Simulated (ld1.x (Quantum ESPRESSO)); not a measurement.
# Cm: excitation energies, all-electron against TM

curium (Cm), norm-conserving Troullier–Martins (Kleinman–Bylander form), made with ld1.x (Quantum ESPRESSO) 7.5 (PBE, scalar-relativistic). Core [Rn] 5f7, reference 6d1 7s1.75 7p0.25. Waves: 7p (bound): rc 3.15 bohr; 6d (bound): rc 3.65 bohr; 7s (bound): rc 3.30 bohr. Local part: the s channel. Core correction: a·sin(br)/r model core inside 2.80 bohr.

Energies are relative to the spin-unpolarised reference configuration 6d1 7s1.75 7p0.25; without spin polarisation the order of configurations can differ from experiment. The frozen-core shift is the all-electron ΔE with the core orbitals held at their reference shape minus the fully relaxed ΔE.

Task: Give the all-electron excitation energy and the error of the potential for: 6d1 7s2 7p0; 6d1 7s1 7p0; 6d1 7s0 7p0; 6d2 7s1 7p0; 6d1 7s0 7p1; 6d0 7s2 7p0; 6d1 7s0 7p2.

Result:

```
valence configuration  charge  ΔE all-electron (eV)  error AE − PS (meV)  frozen-core shift (meV)
          6d1 7s2 7p0       0                -0.861                 -0.1                     +0.1
          6d1 7s1 7p0      +1                 6.281                  -13                      +15
          6d1 7s0 7p0      +2                19.112                  -93                     +112
          6d2 7s1 7p0       0                 1.715                  -20                      +21
          6d1 7s0 7p1      +1                10.757                  -33                      +52
          6d0 7s2 7p0      +1                 4.339                  -50                      +72
          6d1 7s0 7p2       0                 6.478                  -30                      +38
```

Note: ghost state, extra bound levels that the all-electron valence spectrum of the same l lacks: p at -193.8 eV. A true bound ghost makes a file unfit for plane-wave use.

Time and hardware: the run behind this took 3.8 s of wall time on one thread (processor not recorded).
